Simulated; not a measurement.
Reaction (isomerisation): `C/C(F)=C1\O[SiH2]1` → `CC1(F)[SiH2]C1=O`

Computed with an electronic-structure code on PBE0-D4/def2-TZVP structures; ΔE is electronic, products minus reactants. CCSD(T)/CBS adds triple-zeta CCSD(T) − MP2 to the extrapolated MP2 energy (def2 sets, frozen cores). Functionals use def2-TZVPP. B3LYP here is the variant with VWN-RPA as its local correlation; programs differ in this.

```tsv
level	ΔE (kJ/mol)
B3LYP-D4	101.8
ωB97X-V	103.7
B2PLYP	106.1
SCS-MP2/def2-TZVPP	110.1
CCSD/def2-TZVPP	108.9
HF/def2-QZVPP	123.4
MP2/def2-QZVPP	111.1
HF/CBS(def2)	123.6
```

(1) What does CCSD(T)/CBS give? (Best estimate.)

Largest T1 diagnostic among the species: 0.016.

Results:

(1) The program gave: +107.1 kJ/mol. The listed levels differ from it by -5.3, -3.4, -1.0, 3.0, 1.8, 16.3, 4.0, 16.5 kJ/mol.

From PBE to PBE0 (25 % exact exchange), in def2-TZVPP and without D4, ΔE moves by +10.9 kJ/mol. In def2-TZVPP, CCSD(T) changes the Hartree–Fock value by −18.5 kJ/mol (the triples alone add −5.1 kJ/mol) and MP2 changes it by −13.4 kJ/mol.

CCSD(T)/CBS has its own doubt, a few kJ/mol and more with outer-core shells, so smaller differences from it don't rank the levels.

Wall times of runs on species here (11 atoms): PBE0-D4/def2-TZVPP single point (2 runs), 3.2 to 4 s each; wB97X-V/def2-TZVPP single point (2 runs), 8.5 to 10 s each; MP2/def2-QZVPP single point (2 runs), 26 to 39 s each; CCSD(T)/def2-TZVPP single point (2 runs), 3.9 to 5.6 min each. They ran on 4 threads of Arm Neoverse V1. The hosts were shared, and the program was a development build.
